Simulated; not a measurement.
Program: an electronic-structure code.

Input file:

```yaml
crystal:
  periodic: [false, false, false]
  atoms:
    - { symbol: O, position_ang: [0.80471, 1.842744, 2.188927] }
    - { symbol: Al, position_ang: [0.351303, 0.739297, 0.950303] }
    - { symbol: "N", position_ang: [-0.63213, 0.937871, -0.470551] }
    - { symbol: C, position_ang: [-0.902392, -0.277081, -1.334989] }
    - { symbol: O, position_ang: [-0.488537, -1.564932, -0.83604] }
    - { symbol: Si, position_ang: [0.447352, -1.486649, 0.692403] }
    - { symbol: H, position_ang: [0.459432, 2.743517, 1.881162] }
    - { symbol: H, position_ang: [-1.253254, 1.734728, -0.762209] }
    - { symbol: H, position_ang: [-2.065623, -0.388088, -1.49987] }
    - { symbol: H, position_ang: [-0.52907, -0.075687, -2.391328] }
    - { symbol: H, position_ang: [1.680205, -2.126936, 0.269121] }
    - { symbol: H, position_ang: [-0.16267, -2.462831, 1.675697] }
basis:
  gaussian: { orbitals: STO-3G }
hamiltonian:
  xc: pbe
  dispersion: d4
md:
  timestep: 0.5
  n_steps: 25
  ensemble: nve
  temperature: 400.0
  initial_velocities: maxwell_boltzmann
  seed: 306206
  friction: 0.01
scf:
  lower_state_search: "off"
```

Command:

```bash
$ dft run input.yaml --threads 1 --pin off --max-ram 2048MiB --backend cpu --events-out ev --progress --plain --runs-dir out
```

What does the program answer?

The program refused the input.

```
Error: invalid value for `md.friction`: only applies to ensemble: nvt_langevin or npt_langevin — drop it or switch ensemble
```

The PBE-D4/STO-3G dynamics run behind this (12 atoms in its input) lasted 0.02 s of wall time on one thread of Arm Neoverse V2. The host was shared, and the program was a development build.
